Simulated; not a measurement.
**Abstraction of F: InH2F + GaH(CH3) → InH2 + GaH(CH3)F**

Gas-phase species: InH2F `[F][InH2]`, singlet; GaH(CH3), doublet; InH2 `[InH2]`, doublet; GaH(CH3)F, singlet. A radical takes F: the energy is the difference in strength between the In–F bond broken and the Ga–F bond made.

Shapes, held fixed at every level: PBE0-D4/def2-TZVP. Programs: an electronic-structure code. Electronic energies: no zero-point or thermal term.

| level | kind | ΔE (kJ/mol) | less CCSD/def2-SVP | core time (sum over the molecules) |
| --- | --- | --- | --- | --- |
| MP2/def2-TZVPP | perturbation theory | -75.5 | +9.9 | – |
| PBE-D4/def2-TZVPP | GGA | -65.1 | +20.3 | 22 s |
| B3LYP-D4/def2-TZVPP | global hybrid | -69.8 | +15.6 | 18 s |
| PBE0-D4/def2-TZVPP | global hybrid | -69.4 | +16.0 | 14 s |
| r2SCAN0-D4/def2-TZVPP | global hybrid | -72.7 | +12.7 | 24 s |
| B2PLYP/def2-TZVPP | double hybrid | -71.3 | +14.1 | 21 s |
| CCSD/def2-SVP | coupled cluster or CI | -85.4 | 0.0 | – |

The highest level, CCSD/def2-SVP, gives ΔE = -85.4 kJ/mol; the levels span -85.4 to -65.1. The column of differences is taken from that level and isn't an error. No measured value is set beside it here. Open shells run unrestricted. For atoms past krypton def2 sets carry core potentials with scalar relativity. Relativity is left out for Ga. Outer-core shells of Ga, In are correlated, in sets that cover them unevenly. CCSD/def2-SVP lies outside the range of the other correlated levels here, so it shouldn't be taken on trust. Core time is wall time times threads, on shared x86 and Arm servers, and rough.

Run times: 31 timed runs behind this (inputs of 3 to 7 atoms) took 0.5 s to 4.6 min of wall time each (median 1.9 s), on 2 to 4 threads (processor not recorded). Among them: PBE-D4/def2-TZVPP single point (4 runs, 3 to 7 atoms), 0.9 to 7 s each on 2 to 4 threads; MP2/def2-TZVPP single point (6 atoms), 4.6 min on 2 threads. Each time covers all that its run computed. The program was a development build.
